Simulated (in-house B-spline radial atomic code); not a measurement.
Radial electron density of Rn8+, [Kr] 4d10 4f14 5s2 5p5 5d10 7d1. Computed with a B-spline radial code for spherical atoms: Dirac-Hartree-Fock, average of configuration, Fermi nucleus of rms radius 5.6915 fm.

Columns: r (bohr), 4πr²n(r) (electrons per bohr), bar.

```
0.000371    3.735 #
0.000468    5.322 #
0.000591    7.542 ##
0.000746     10.6 ###
0.000942    14.79 ####
 0.00119    20.44 ######
  0.0015    27.83 ########
  0.0019    37.58 ##########
 0.00239    49.41 #############
 0.00302    63.85 #################
 0.00382    80.27 ######################
 0.00482    97.18 ##########################
 0.00609    112.8 ###############################
 0.00768    124.1 ##################################
  0.0097    128.9 ###################################
  0.0123      126 ##################################
  0.0155    118.5 ################################
  0.0195    113.4 ###############################
  0.0247      119 ################################
  0.0311    137.1 #####################################
  0.0393    157.7 ###########################################
  0.0496    162.6 ############################################
  0.0627    146.4 ########################################
  0.0791    130.9 ###################################
  0.0999    139.9 ######################################
   0.126    155.9 ##########################################
   0.159    138.5 #####################################
   0.201    100.1 ###########################
   0.254    94.11 #########################
   0.321    108.3 #############################
   0.405    90.61 #########################
   0.511    52.49 ##############
   0.645    32.97 #########
   0.815    28.34 ########
    1.03    19.97 #####
     1.3    9.105 ##
    1.64    2.657 #
    2.07   0.5077 
    2.62  0.02622 
     3.3   0.2667 
    4.17   0.4111 
    5.26   0.1558 
    6.65  0.01579 
    8.39 0.0003769 
    10.6 1.452e-06 
    13.4 1.056e-09
```

On this grid the curve has 5 maxima, near 0.0097, 0.0496, 0.126, 0.321, 4.17 bohr.

The 7d3/2 radial function P(r) = rR(r), positive near the nucleus, with its small component Q(r) (sign convention: Q ≈ (P' + κP/r)/2c):

```csv
r (bohr),P,Q
0.00609,0.0008424,0.001635
0.0097,0.002581,0.003498
0.0155,0.007802,0.006984
0.0247,0.02193,0.01232
0.0393,0.05382,0.01781
0.0627,0.1044,0.018
0.0999,0.1265,0.00705
0.159,0.01979,-0.008152
0.254,-0.1668,-0.008209
0.405,-0.07769,0.00432
0.645,0.2554,0.005524
1.03,0.1109,-0.003096
1.64,-0.4244,-0.00306
2.62,0.06325,0.003317
4.17,0.6393,0.0006671
6.65,0.1206,-0.0002949
10.6,0.001111,-4.767e-06
```

Run time: the run behind this took 1.2 s on one thread (processor not recorded).
